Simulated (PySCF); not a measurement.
Species: WCpCl(CO)3, C₈H₅ClO₃W (singlet state).
Bonds: W1–C2, W1–C3, W1–C4, W1–C5, W1–C6, W1–Cl12, W1–C13, W1–C15, W1–C17, C2–C3, C2–C6, C3–C4, C4–C5, C5–C6, C13–O14, C15–O16, C17–O18. Hydrogens: H7 on C2; H8 on C3; H9 on C4; H10 on C5; H11 on C6.

Computed by this run: PBE0-D3(BJ)/def2-SVP geometry optimisation, gas phase, def2 core potentials past Kr in PySCF 2.14.0; density fitting, grid level 1; the optimiser is geomeTRIC in internal coordinates, started from a GFN2-xTB structure with every atom displaced at random (about 0.03 Å).

Step 12: E = -28835.1965 eV
```
atom  x, y, z in Å  |  force x, y, z in eV/Å
W1      0.1118    0.0598   -0.6216    0.009  -0.078  -0.008
C2     -0.8089    0.6428    1.3993    0.001  -0.011   0.012
C3      0.5668    1.0153    1.4941   -0.019   0.005   0.016
C4      1.3353   -0.1767    1.4466   -0.027   0.019  -0.009
C5      0.4654   -1.2860    1.3041    0.007   0.016   0.005
C6     -0.8706   -0.7836    1.2780   -0.011   0.021   0.019
H7     -1.6604    1.3177    1.4681   -0.001   0.002  -0.005
H8      0.9573    2.0247    1.6105    0.001  -0.002  -0.002
H9      2.4222   -0.2228    1.4425    0.023  -0.009  -0.015
H10     0.7640   -2.3313    1.2474    0.004   0.001  -0.010
H11    -1.7784   -1.3835    1.2367    0.005  -0.008  -0.004
Cl12    2.4370    0.0872   -1.5022    0.002   0.004   0.000
C13     0.1588    1.7648   -1.6949   -0.001   0.003   0.011
O14     0.1835    2.7620   -2.2558    0.010   0.008   0.003
C15    -1.7391    0.1425   -1.3634    0.010   0.008   0.005
O16    -2.8069    0.1829   -1.7871   -0.013   0.001  -0.008
C17     0.1064   -1.4516   -1.9563   -0.006   0.024  -0.005
O18     0.0995   -2.3474   -2.6683    0.005  -0.004  -0.004
```

Step 13: E = -28835.1967 eV
```
atom  x, y, z in Å  |  force x, y, z in eV/Å
W1      0.1104    0.0621   -0.6207    0.015  -0.112  -0.031
C2     -0.8136    0.6346    1.4019   -0.012  -0.011   0.010
C3      0.5592    1.0171    1.4995   -0.041   0.013   0.018
C4      1.3364   -0.1682    1.4486   -0.041   0.030  -0.016
C5      0.4747   -1.2840    1.3005   -0.003   0.013   0.021
C6     -0.8653   -0.7919    1.2774   -0.010   0.034   0.014
H7     -1.6706    1.3024    1.4725    0.006   0.005  -0.005
H8      0.9384    2.0304    1.6186    0.019  -0.007  -0.001
H9      2.4233   -0.2050    1.4464    0.037  -0.016  -0.019
H10     0.7802   -2.3274    1.2461    0.009   0.003  -0.024
H11    -1.7692   -1.3972    1.2335    0.008  -0.013  -0.001
Cl12    2.4343    0.0656   -1.5055    0.005   0.013   0.004
C13     0.1711    1.7627   -1.7016    0.002  -0.048   0.050
O14     0.2062    2.7548   -2.2699    0.008   0.063  -0.027
C15    -1.7403    0.1551   -1.3626    0.013   0.002   0.025
O16    -2.8088    0.1983   -1.7842   -0.016   0.004  -0.018
C17     0.0939   -1.4487   -1.9550    0.003   0.027   0.003
O18     0.0834   -2.3439   -2.6677    0.000  -0.001  -0.004
```

**Question.** Estimate the geometry and energy of step 14. (The exact step hangs on the optimiser's Hessian estimate; all steps are aligned on step 13, rigid shifts and turns removed.)

**Answer.** E = -28835.1964 eV, largest force 0.136 eV/Å
```
atom  x, y, z in Å  |  force x, y, z in eV/Å
W1      0.1075    0.0627   -0.6191    0.024  -0.126  -0.045
C2     -0.8213    0.6239    1.4059   -0.012  -0.015   0.006
C3      0.5473    1.0205    1.5059   -0.060   0.021   0.014
C4      1.3370   -0.1550    1.4490   -0.037   0.038  -0.017
C5      0.4872   -1.2804    1.2961   -0.024   0.011   0.043
C6     -0.8583   -0.8027    1.2786   -0.011   0.035   0.000
H7     -1.6858    1.2822    1.4778    0.012   0.006  -0.004
H8      0.9116    2.0389    1.6265    0.038  -0.009  -0.001
H9      2.4242   -0.1795    1.4453    0.038  -0.019  -0.017
H10     0.8033   -2.3206    1.2427    0.013   0.006  -0.035
H11    -1.7561   -1.4169    1.2321    0.006  -0.016   0.003
Cl12    2.4302    0.0351   -1.5085    0.009   0.021   0.007
C13     0.1897    1.7582   -1.7076    0.006  -0.088   0.080
O14     0.2421    2.7449   -2.2827    0.003   0.112  -0.054
C15    -1.7424    0.1709   -1.3610    0.005  -0.005   0.038
O16    -2.8113    0.2193   -1.7809   -0.016   0.009  -0.026
C17     0.0767   -1.4455   -1.9538    0.014   0.016   0.008
O18     0.0621   -2.3389   -2.6687   -0.008   0.005   0.000
```

The energy changes by +0.0003 eV. The first-order estimate −F·Δx gives +0.0002 eV and the mean of the old and new forces, exact on a quadratic surface, +0.0008 eV. The step makes an angle of 91° with the force vector and moves no atom by more than 0.039 Å.

The cost below is that of the whole optimisation. Hardware: 2 threads, AMD EPYC 9R45 (x86_64), no GPU, shared host with 96 logical CPUs at a one-minute load of 71. Cost: 6.2 min wall, 15 min CPU, 1.4 GiB resident at most.
